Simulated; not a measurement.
Species: B3+. Configuration: [He]. All-electron calculation, scalar-relativistic Kohn-Sham, PBE, spin-unpolarised, spherical densities, finite nucleus; Fermi nuclear charge, rms radius 2.406 fm. Program: a radial shooting solver on a logarithmic mesh with Libxc functionals.

Normalised radial functions P(r) = r R(r), r in bohr:

r            1s
0.01477  0.2882
0.016    0.3103
0.0172   0.3315
0.01863  0.3565
0.02018  0.3832
0.02169  0.4087
0.02349  0.4387
0.02545  0.4706
0.02735  0.5009
0.02963  0.5364
0.03209  0.5739
0.03449  0.6094
0.03736  0.6507
0.04015  0.6896
0.04349  0.7347
0.04712  0.7816
0.05063  0.8253
0.05485  0.8754
0.05942  0.9270
0.06386  0.9744
0.06917  1.0281
0.07494  1.0823
0.08053  1.1314
0.08724  1.1856
0.09375  1.2339
0.1016   1.2862
0.11     1.3367
0.1182   1.3798
0.1281   1.4245
0.1387   1.4651
0.1491   1.4972
0.1615   1.5273
0.1736   1.5486
0.188    1.5649
0.2037   1.5728
0.2189   1.5720
0.2371   1.5617
0.2569   1.5410
0.2761   1.5131
0.2991   1.4717
0.324    1.4195
0.3482   1.3636
0.3771   1.2920
0.4053   1.2200
0.4391   1.1326
0.4756   1.0390
0.5111   0.9508
0.5537   0.8504
0.5998   0.7494
0.6446   0.6597
0.6983   0.5633
0.7564   0.4721
0.8129   0.3958
0.8806   0.3187
0.9464   0.2570
1.025    0.1975
1.111    0.1477
1.193    0.1108
1.293    0.0781

1s: eigenvalue -231.38 eV, 0 radial nodes, <r> = 0.326 bohr, 90 % of the charge inside 0.586 bohr.

The calculation behind this took 0.03 s on one thread (processor not recorded).
